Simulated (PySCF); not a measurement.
These compounds are isomers of formula C₄H₄O₃Si.

A. `O=COC1=C[SiH2]C1=O`
B. SMILES O=C=C1CC(=O)[SiH2]O1
C. `O=c1cc(O[SiH3])c1=O`
D. `O=COC1=CC(=O)[SiH2]1`

Spectrum 1. $^{1}$H NMR (300 MHz, computed): δ 4.85 (s, 2H), 3.64 (s, 2H). $^{13}$C{$^{1}$H} NMR (computed): δ 254.6 (C), 248.0 (C), 91.2 (C), 41.8 (CH2).

Spectrum 2. $^{1}$H NMR (300 MHz, computed): δ 8.28 (s, 1H), 6.67 (s, 1H), 5.35 (s, 2H). $^{13}$C{$^{1}$H} NMR (computed): δ 222.4 (C), 196.5 (C), 164.3 (CH), 149.0 (CH).

Spectrum 3. $^{1}$H NMR (300 MHz, computed): δ 9.36 (t, 1H), 8.24 (s, 1H), 5.05 (m, 2H). $^{13}$C{$^{1}$H} NMR (computed): δ 215.6 (C), 171.6 (C), 166.4 (CH), 163.4 (CH).

Spectrum 4. $^{1}$H NMR (300 MHz, computed): δ 9.13 (s, 1H), 5.32 (s, 3H). $^{13}$C{$^{1}$H} NMR (computed): δ 210.8 (C), 207.3 (C), 195.1 (C), 183.3 (CH).

PySCF 2.14 calculation with GFN2-xTB structure and σ from GIAO-PBE0/pcSseg-1; one conformer, relativity neglected, equivalent nuclei averaged, gas phase.

Chemical shifts δ = σref − σ; TMS for $^{1}$H (31.72 ppm), $^{13}$C (186.93 ppm), all at this level. Where no couplings were computed, multiplicities follow the n + 1 count of equivalent neighbours, and m marks all less simple cases (inequivalent or close neighbours, rings, F or P nearby). Shifts are as computed. Against solution values, carbons near 30 ppm lie about +3 ppm off and those near 130 ppm about +5 ppm. Of 1211 compounds with measured shifts, 218 miss one by over three times the rms of a fit or turn the order of signals round; such compounds aren't used in these exercises.

Match each spectrum to its structure.

Answers

1–B, 2–D, 3–A, 4–C.

- Spectrum 1 (B): 4 $^{13}$C signals; δC 41.8 is an sp3 CH2 α to a carbonyl; δC 254.6 is a central carbon of a ketene.
- Spectrum 2 (D): 4 $^{13}$C signals; δC 196.5 is an alkene carbon bearing oxygen; δC 164.3 is an ester carbonyl carbon.
- Spectrum 3 (A): 4 $^{13}$C signals; δC 171.6 is an alkene carbon bearing oxygen; δC 166.4 is a β carbon of a C=C–C=O unit.
- Spectrum 4 (C): 4 $^{13}$C signals; δC 210.8 is a ring carbonyl carbon; δC 207.3 is a unsaturated ring carbon.

Cost: 4 timed runs behind this (PBE0/pcSseg-1 NMR shielding; inputs of 12 atoms) needed 66 to 69 s of wall time each, on one thread of Intel Xeon at 2.5 GHz. The hosts were shared, so the times are rough.
